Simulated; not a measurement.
A set of 12 reactions (ligand exchange), with CCSD(T)/CBS values in kJ/mol:

```
                                                          reaction      ΔE
                               `BCB(B)F` + `OCO` → `BOCO` + `BCBF`  -165.2
                   `C[S][Zn][NH2]` + H₂S → `[NH2][Zn][SH]` + CH₃SH   -13.1
                          `CN(C)[Si]N` + HBr → `CN(C)[Si]Br` + NH₃   -54.1
           `CC([SiH3])=C=N` + `BNC=C` → `BN([SiH3])C=C` + `CC=C=N`   -14.0
`[CH3][AlH][SiH2]Cl` + `[SiH3]S` → `[CH3][AlH][SiH2]S[SiH3]` + HCl     8.8
         `[CH3][AlH][SiH2]Cl` + HBr → `Cl[SiH2]Br` + `[CH3][AlH2]`   -89.2
 `O[SiH]([SiH3])Cl` + `N[SiH](O)O` → `O[SiH](O)N[SiH](O)Cl` + SiH₄   -94.6
                   `CN[CH2][SnH3]` + `CCO` → `CC[O][SnH3]` + `CNC`   -43.2
 `C=C=C[SiH2][SiH3]` + `N=C(O)F` → `N=C(F)O[SiH3]` + `C=C=C[SiH3]`   -63.6
                   `Cl[SiH2]Cl` + `B[SeH]` → `B[Se][SiH2]Cl` + HCl    38.0
     `[CH3][AlH][I]` + `[SiH3][TeH]` → `[CH3][AlH][Te][SiH3]` + HI    30.7
      `C[SiH2]C(F)F` + `[SiH3][TeH]` → `C[SiH2][Te][SiH3]` + `FCF`  -101.6
```

Computed with an electronic-structure code on PBE0-D4/def2-TZVP structures; ΔE is electronic, products minus reactants. CCSD(T)/CBS adds triple-zeta CCSD(T) − MP2 to the extrapolated MP2 energy (def2 sets, frozen cores). This one scheme is used for every species. Functionals use def2-TZVPP. B3LYP here is the variant with VWN-RPA as its local correlation; programs differ in this. Elements past krypton have def2 core potentials. For Br, I, Se, Sn, Te outer-core shells are correlated without core-valence functions, which leaves a few kJ/mol of doubt a bond. Scalar relativity is left out up to krypton. One conformer a species, not always the lowest. Close contacts that the SMILES don't draw, and that count in the energies: H···Al 1.98 Å in `[CH3][AlH][SiH2]S[SiH3]`.

Task: Give the mean, mean absolute and largest difference (level minus CCSD(T)/CBS, kJ/mol) for: PBE-D4, r2SCAN-D4, PBE0-D4, B3LYP-D4, ωB97X-V, B2PLYP, PBE, r2SCAN, PBE0, MP2/def2-TZVPP, SCS-MP2/def2-TZVPP, MP2/def2-QZVPP, SCS-MP2/def2-QZVPP, MP2/CBS(def2). (An estimate is asked.)

Result: the program gave:
```
             level  mean  mean absolute  largest
            PBE-D4   5.9            9.1     26.1
         r2SCAN-D4   2.6            3.6      9.5
           PBE0-D4   4.1            6.3     20.3
          B3LYP-D4   2.1            3.0      7.5
           ωB97X-V   3.3            3.9     10.2
            B2PLYP   2.2            4.7     13.6
               PBE   8.4            8.9     25.5
            r2SCAN   3.2            3.9      9.9
              PBE0   6.3            6.8     19.5
    MP2/def2-TZVPP  -3.2            4.3     -9.4
SCS-MP2/def2-TZVPP  -1.7            4.0     -9.7
    MP2/def2-QZVPP  -3.9            4.5    -11.8
SCS-MP2/def2-QZVPP  -2.2            4.5    -10.8
     MP2/CBS(def2)  -4.2            4.8    -13.7
```

The largest T1 diagnostic in the set is 0.015, for `[NH2][Zn][SH]` (customary mark 0.02).

CCSD(T)/CBS is a level of theory with its own doubt, and the functionals carry their triple-zeta basis error, so these figures describe this set and don't rank the functionals.

Wall-clock times of runs on species here (2 to 14 atoms): PBE-D4/def2-TZVPP single point (44 runs), 0.2 to 7 s each on 2 to 4 threads, plus one NVIDIA H100 GPU for 2 of the runs; B3LYP-D4/def2-TZVPP single point (44 runs), 0.25 to 16 s each on 2 to 4 threads, plus one NVIDIA H100 GPU for 2 of the runs; wB97X-V/def2-TZVPP single point (44 runs), 0.45 to 22 s each on 2 to 4 threads, plus one NVIDIA H100 GPU for 2 of the runs; CCSD(T)/def2-QZVPP single point (12 runs), 0.95 s to 6.2 min each on 2 to 4 threads, plus one NVIDIA H100 GPU for 2 of the runs; MP2/def2-QZVPP single point (30 runs), 5.5 to 59 s each on 2 to 4 threads, plus one NVIDIA H100 GPU for 2 of the runs; PBE0-D4/def2-TZVP vibrational analysis (37 runs), 1.5 s to 5.8 min each on 2 to 4 threads, plus one NVIDIA H100 GPU for one of the runs. They ran on various AMD EPYC, Arm Neoverse and Intel Xeon processors (where recorded). Some hosts and some GPUs were shared, and the program was a development build.
